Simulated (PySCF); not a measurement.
# AsSb3SSeSe nortricyclane: computed shieldings and shifts

AsSb3SSeSe nortricyclane, AsSSb3Se2, point group Cs.

Bonds: As1-S2 2.227 Å, As1-Se5 2.366 Å, As1-Se7 2.365 Å, S2-Sb3 2.437 Å, Sb3-Sb4 2.863 Å, Sb3-Sb6 2.864 Å, Sb4-Se5 2.547 Å, Sb4-Sb6 2.863 Å, Sb6-Se7 2.545 Å.

GIAO calculations in PySCF 2.14.0 with density-fitted response routines on the PBE0-D3(BJ)/def2-SVP structure: isolated species, scalar relativity only through the core potential, equivalent atoms averaged; basis pcSseg-1 (def2-TZVP on Sb).

**Question.** Give the isotropic shieldings (ppm) with PBE0, wB97X-D.

**Answer.** 
| atoms | environment | PBE0 | wB97X-D |
| --- | --- | --- | --- |
| Se5/Se7 | selenium bonded to As, Sb | 1053 | 1148 |
| As1 | arsenic bonded to S, 2 Se | 626 | 618 |
| S2 | sulfur bonded to As, Sb | 242 | 295 |
| HOMO–LUMO gap (eV) | – | 4.00 | 7.13 |

**Question.** And the chemical shifts, against references computed in the same way?

**Answer.** 
```
  atoms  nucleus, reference  PBE0  wB97X-D
Se5/Se7         ⁷⁷Se, Me2Se   717      616
    As1          ⁷⁵As, AsH3  1285     1278
     S2            ³³S, CS2   254      199
```

**Question.** Which part of the shielding of Se5/Se7 depends on the functional?

**Answer.** Diamagnetic: PBE0 2998, wB97X-D 2998 ppm; paramagnetic: PBE0 -1945, wB97X-D -1851 ppm. The diamagnetic part, set mainly by inner electrons, hardly moves; the paramagnetic part goes with low-lying magnetically allowed excitations and carries the spread.

Sb is described by an effective core potential, so it has no shielding of its own here; spin–orbit effects on the atoms bonded to it, which can be large, are absent, and the values of these neighbours are rough. Relativistic effects, spin–orbit coupling among them, are left out; they matter for As, Se and for the light atoms bonded to it.

Wall time of the runs with 7 atoms in the input: PBE0/pcSseg-1 Sb:def2-TZVP NMR shielding, 6.8 min; wB97X-D/pcSseg-1 Sb:def2-TZVP NMR shielding, 7 min. They ran on one thread of Intel Xeon at 2.5 GHz. The times give a sense of scale, and aren't a controlled comparison. The hosts were shared with other jobs.
